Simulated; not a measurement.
C₇H₅O₂Ru⁻, that is RuCp(CO)2 with one electron more. The state is a triplet with charge -1. Geometry PBE-D4/def2-SVP, that of the neutral doublet; atoms count from 1.

```xyz
15

Ru   -0.579   -0.168    0.657
C    -0.460    0.185   -1.587
C    -0.015   -1.157   -1.354
C     1.139   -1.102   -0.506
C     1.438    0.288   -0.247
C     0.452    1.082   -0.914
H    -1.316    0.482   -2.205
H    -0.497   -2.069   -1.727
H     1.720   -1.962   -0.151
H     2.281    0.668    0.343
H     0.405    2.178   -0.925
C    -1.952    0.983    1.182
O    -2.773    1.759    1.475
C    -0.104   -0.498    2.432
O     0.263   -0.670    3.527
```

In the def2 sets Ru takes a core potential; there is no spin–orbit coupling. The highest occupied level of the charge -1 triplet lies above zero (up to 2.29 eV). By energy differences it is unbound by 0.75 eV (vertical, to the charge 0 doublet, at PBE0-D4/def2-TZVP) and held by the finite basis. At PBE0-D4/def2-TZVP a singlet of charge -1 lies 2.13 eV below the triplet at the same geometry.

(1) Estimate the Mulliken populations from the PBE0/def2-TZVP orbitals of the program.

(2) Where does the spin sit?

(3) And the Mayer bond orders between bonded heavy atoms (over 0.3)?

## Answers

(1) 
```
atom  charge (e)  spin (α − β)  d electrons
 Ru1        0.17          1.49         6.64
  C2       -0.20          0.01            –
  C3       -0.18          0.10            –
  C4       -0.20          0.01            –
  C5       -0.18          0.02            –
  C6       -0.18          0.02            –
  H7        0.09          0.01            –
  H8        0.09         -0.01            –
  H9        0.09          0.01            –
 H10        0.09          0.00            –
 H11        0.09          0.00            –
 C12       -0.10          0.12            –
 O13       -0.24          0.05            –
 C14       -0.10          0.12            –
 O15       -0.24          0.05            –
```
Mulliken values and Mayer orders depend strongly on the basis.

(2) Summed by element: Ru 1.49, C 0.40, H 0.01, O 0.11, of 2 unpaired in all. Largest on single atoms: Ru1 1.49, C12 0.12, C14 0.12.

(3) Ru1–C3 0.36 (2.31 Å); Ru1–C12 1.42 (1.87 Å); Ru1–C14 1.42 (1.87 Å); C2–C3 1.28 (1.43 Å); C2–C6 1.30 (1.45 Å); C3–C4 1.28 (1.43 Å); C4–C5 1.30 (1.45 Å); C5–C6 1.28 (1.43 Å); C12–O13 2.05 (1.17 Å); C14–O15 2.05 (1.17 Å).
